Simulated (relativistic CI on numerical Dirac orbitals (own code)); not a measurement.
**Inner-shell lines of Md LXXXI**

Computed by Dirac-Coulomb-Breit CI, orbitals from a KLI potential per configuration, QED by a radiative potential, unscaled Slater integrals (own radial code, finite nucleus).

Configurations in the expansion (outside the closed core 1s2 2p6 3s2 3p6): 2s2 3d3, 2s 3d3 4p. Levels of other configurations are missing.

The table holds the strongest lines. The upper levels have an inner-shell vacancy. Auger decay, open to those above the ionisation limit, is not computed, and radiative decays to configurations outside the model are missing too. Absolute energies can be off by a few tenths of a per cent, so close lines can change order. LS names give the leading component, which can be well under half, for lower levels too. Brackets number the levels in order of energy.

| λ (Å) | Upper | Lower | A (s⁻¹) | gA (s⁻¹) |
| --- | --- | --- | --- | --- |
| 0.437342 | 2s 3d3 4p 2F°_5/2 [21] | 2s2 3d3 2D_3/2 [1] | 6.25e+14 | 3.75e+15 |
| 0.437309 | 2s 3d3 4p 4H°_9/2 [30] | 2s2 3d3 2G_7/2 [5] | 4.38e+14 | 4.38e+15 |
| 0.437276 | 2s 3d3 4p 2H°_11/2 [29] | 2s2 3d3 2H_9/2 [4] | 6.22e+14 | 7.46e+15 |
| 0.437274 | 2s 3d3 4p 6G°_7/2 [24] | 2s2 3d3 4F_5/2 [2] | 5.56e+14 | 4.45e+15 |
| 0.43724 | 2s 3d3 4p 2F°_7/2 [43] | 2s2 3d3 2D_5/2 [7] | 6.15e+14 | 4.92e+15 |
| 0.437156 | 2s 3d3 4p 2G°_9/2 [33] | 2s2 3d3 2H_9/2 [4] | 4.19e+14 | 4.19e+15 |
| 0.437147 | 2s 3d3 4p 4G°_11/2 [56] | 2s2 3d3 4F_9/2 [9] | 5.93e+14 | 7.11e+15 |
| 0.437141 | 2s 3d3 4p 2I°_13/2 [59] | 2s2 3d3 2H_11/2 [11] | 6.22e+14 | 8.70e+15 |
| 0.437132 | 2s 3d3 4p 6G°_9/2 [54] | 2s2 3d3 4F_7/2 [8] | 5.21e+14 | 5.21e+15 |
| 0.437065 | 2s 3d3 4p 4G°_11/2 [63] | 2s2 3d3 2H_11/2 [11] | 3.19e+14 | 3.82e+15 |
| 0.437051 | 2s 3d3 4p 4H°_7/2 [37] | 2s2 3d3 2G_7/2 [5] | 4.10e+14 | 3.28e+15 |
| 0.437049 | 2s 3d3 4p 2G°_9/2 [72] | 2s2 3d3 2F_7/2 [14] | 5.37e+14 | 5.37e+15 |
| 0.43703 | 2s 3d3 4p 4F°_5/2 [64] | 2s2 3d3 4P_3/2 [10] | 5.76e+14 | 3.46e+15 |
| 0.43696 | 2s 3d3 4p 2F°_5/2 [86] | 2s2 3d3 2D_3/2 [16] | 6.18e+14 | 3.71e+15 |
| 0.436951 | 2s 3d3 4p 2F°_5/2 [40] | 2s2 3d3 2G_7/2 [5] | 5.24e+14 | 3.14e+15 |
| 0.436951 | 2s 3d3 4p 4G°_11/2 [124] | 2s2 3d3 2G_9/2 [17] | 6.25e+14 | 7.50e+15 |
| 0.436899 | 2s 3d3 4p 2G°_7/2 [41] | 2s2 3d3 2H_9/2 [4] | 4.13e+14 | 3.30e+15 |
| 0.43686 | 2s 3d3 4p 2F°_7/2 [139] | 2s2 3d3 2D_5/2 [19] | 6.25e+14 | 5.00e+15 |
| 0.436817 | 2s 3d3 4p 2D°_5/2 [132] | 2s2 3d3 2P_3/2 [18] | 6.25e+14 | 3.75e+15 |
| 0.436756 | 2s 3d3 4p 2I°_11/2 [74] | 2s2 3d3 2H_11/2 [11] | 3.17e+14 | 3.80e+15 |
| 0.436717 | 2s 3d3 4p 4D°_7/2 [69] | 2s2 3d3 4F_9/2 [9] | 4.38e+14 | 3.50e+15 |
| 0.43669 | 2s 3d3 4p 2G°_9/2 [79] | 2s2 3d3 2H_11/2 [11] | 5.68e+14 | 5.68e+15 |
| 0.436519 | 2s 3d3 4p 2F°_7/2 [129] | 2s2 3d3 2G_9/2 [17] | 6.28e+14 | 5.03e+15 |
| 0.436488 | 2s 3d3 4p 2G°_9/2 [131] | 2s2 3d3 2G_9/2 [17] | 3.33e+14 | 3.33e+15 |
| 0.427747 | 2s 3d3 4p 2H°_11/2 [159] | 2s2 3d3 2H_11/2 [11] | 3.29e+14 | 3.95e+15 |
| 0.42765 | 2s 3d3 4p 2H°_9/2 [117] | 2s2 3d3 2G_7/2 [5] | 4.14e+14 | 4.14e+15 |
| 0.427623 | 2s 3d3 4p 2H°_11/2 [114] | 2s2 3d3 2H_9/2 [4] | 3.72e+14 | 4.46e+15 |
| 0.427594 | 2s 3d3 4p 2F°_7/2 [135] | 2s2 3d3 2D_5/2 [7] | 4.19e+14 | 3.35e+15 |
| 0.427573 | 2s 3d3 4p 4F°_9/2 [212] | 2s2 3d3 2G_9/2 [17] | 3.51e+14 | 3.51e+15 |
| 0.427569 | 2s 3d3 4p 4D°_7/2 [213] | 2s2 3d3 2G_9/2 [17] | 4.58e+14 | 3.67e+15 |
| 0.427546 | 2s 3d3 4p 2F°_5/2 [208] | 2s2 3d3 2D_3/2 [16] | 5.59e+14 | 3.35e+15 |
| 0.427449 | 2s 3d3 4p 4G°_11/2 [168] | 2s2 3d3 4F_9/2 [9] | 3.82e+14 | 4.58e+15 |
| 0.427445 | 2s 3d3 4p 2G°_9/2 [197] | 2s2 3d3 2F_7/2 [14] | 3.13e+14 | 3.13e+15 |
| 0.427411 | 2s 3d3 4p 2I°_13/2 [184] | 2s2 3d3 2H_11/2 [11] | 4.29e+14 | 6.00e+15 |
| 0.427252 | 2s 3d3 4p 4G°_11/2 [214] | 2s2 3d3 2G_9/2 [17] | 4.24e+14 | 5.09e+15 |

The calculation behind this took 0.2 s on one thread (processor not recorded).
